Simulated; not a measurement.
Species: Ho3+. Configuration: [Kr] 4d10 4f10 5s1.75 5p6 5f0.25 (fractional occupations, a model configuration).

All-electron calculation, Dirac Kohn-Sham, BLYP, spin-unpolarised, spherical densities, finite nucleus; open shells fill j = l - 1/2 first; Fermi nuclear charge, rms radius 5.2022 fm. Program: a radial shooting solver on a logarithmic mesh with Libxc functionals.

Energy parts (eV):
total: -343568.87
kinetic: 377977.80
electron-nucleus: -846334.22
Hartree: 132175.69
exchange-correlation: -7388.14

Orbitals (lengths in bohr, moments of r in powers of bohr):
orbital  occ.  eigenvalue (eV)      <r^2>
1s1/2       2        -55464.66  0.0005883
2s1/2       2        -9301.885   0.009110
2p1/2       2        -8856.421   0.006581
2p3/2       4        -7999.240   0.007803
3s1/2       2        -2104.962    0.06030
3p1/2       2        -1909.781    0.05589
3p3/2       4        -1730.786    0.06279
3d3/2       4        -1395.596    0.04961
3d5/2       6        -1356.487    0.05153
4s1/2       2        -443.9739     0.3036
4p1/2       2        -366.4224     0.3175
4p3/2       4        -326.1408     0.3555
4d3/2       4        -198.3125     0.4022
4d5/2       6        -190.9839     0.4171
4f5/2       6         -37.8073     0.7800
4f7/2       4         -36.7555     0.8059
5s1/2    1.75         -82.0590      1.749
5p1/2       2         -60.3243      2.172
5p3/2       4         -54.7226      2.469
5f5/2    0.25         -10.3228      23.83
5f7/2       0         -10.3013      23.98

The highest occupied level is 5f5/2 at -10.323 eV. The density falls to 0.001 e/bohr^3 at r = 3.30 bohr. The electron density at the nucleus is 8.056e+05 e/bohr^3.

The calculation behind this needed 0.23 s (wall time) on one thread (processor not recorded).
